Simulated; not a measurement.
HTe, charge +1, singlet, geometry from GFN2-xTB (a state made from the parent by changing its charge) (core potentials on Te). Base run: B3LYP/def2-SVP run with an electronic-structure code.

The input:
Input:
```yaml
crystal:
  periodic: [false, false, false]
  atoms:
    - {symbol: Te, position_ang: [-0.00000000, -0.00000000, -0.03170929]}
    - {symbol: H, position_ang: [0.00000000, 0.00000000, 1.64888305]}
basis:
  gaussian:
    orbitals: def2-SVP
hamiltonian:
  xc: b3lyp
total_charge: 1
```

Variants of this job, named by their change:

| change | E (Eh) |
|---|---|
| base | -268.29450 |
| functional = b3lyp5 | -268.20399 |
| functional = wB97X-V | ___ |
| functional = BHLYP | -268.14996 |
| functional = pbe0; dispersion = d4 | ___ |
| functional = blyp; dispersion = d4 | -268.15817 |
| functional = pbe0 | -268.20994 |
| functional = wB97M-V | ___ |
| functional = b3lyp; dispersion = d3bj | -268.29543 |
| functional = B97M-V | -268.19544 |
| functional = pbe | ___ |
| functional = revpbe | -268.25261 |
| functional = SVWN5 | -267.79411 |

Question: What belongs in the gaps?

Answer: 
- functional = wB97X-V, E (Eh): -268.18820
- functional = pbe0; dispersion = d4, E (Eh): -268.21012
- functional = wB97M-V, E (Eh): -268.17348
- functional = pbe, E (Eh): -268.19237

Totals shift with the method and basis; they matter in differences.
